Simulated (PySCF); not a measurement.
# Radial density of Db⁶⁷⁺ (dubnium, charge +67)

BHandHLYP, [Kr] 4d2, high-spin 3F determinant. Calculation: PySCF 2.14, in an uncontracted even-tempered set (17 s from 12 bohr⁻², ratio 2.5; 14 p from 15 bohr⁻², ratio 2.5; 8 d from 15 bohr⁻², ratio 2.5; 4 f from 62 bohr⁻², ratio 2.7; 3 g from 93 bohr⁻², ratio 2.7); the spin-free X2C one-electron Hamiltonian (Gaussian nucleus).

| r (bohr) | 4πr²ρ (e/bohr) | 4πr²(ρα − ρβ) |
| --- | --- | --- |
| 0.0155 | 139.9 | 0.0447 |
| 0.0261 | 198.1 | 0.4078 |
| 0.0439 | 190.8 | 2.2362 |
| 0.0739 | 166.9 | 4.5832 |
| 0.124 | 159.7 | 0.1809 |
| 0.209 | 67.25 | 8.5086 |
| 0.352 | 21.75 | 4.3101 |
| 0.592 | 0.1906 | 0.0585 |

Densities and radii are taken from the X2C orbitals without a picture-change correction, which distorts them close to the nucleus.

Spin-orbit coupling is strong in this species (close to jj coupling), so the high-spin LS determinant is a model state, not a physical level.
